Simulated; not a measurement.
Exchange energies: the exact (Fock) value of the Kohn-Sham orbitals and density-functional approximations, in hartree. Species: Ar [Ar]; Ar3+ [Ne] 3s2 3p3. All-electron calculation, non-relativistic Kohn-Sham, PBE, spin-polarised, spherical densities, point nucleus. Program: a radial shooting solver on a logarithmic mesh with Libxc functionals. Every spin shell is full or empty, so the densities are truly spherical. Functionals are evaluated on that one density, not self-consistently.

functional	Ar	Ar3+
exact	-30.1460	-29.0198
LDA	-27.852	-26.758
PBEsol	-29.129	-28.022
revPBE	-30.093	-28.974
PW86	-30.274	-29.147
B86b	-30.164	-29.036
G96	-30.171	-29.045
SCAN	-30.238	-29.096
Tao-Mo	-30.086	-28.962
TASK	-29.264	-28.156

Time and hardware: of two timed runs behind this, the shorter took 0.14 s of wall time and the longer 0.15 s, on one thread (processor not recorded).
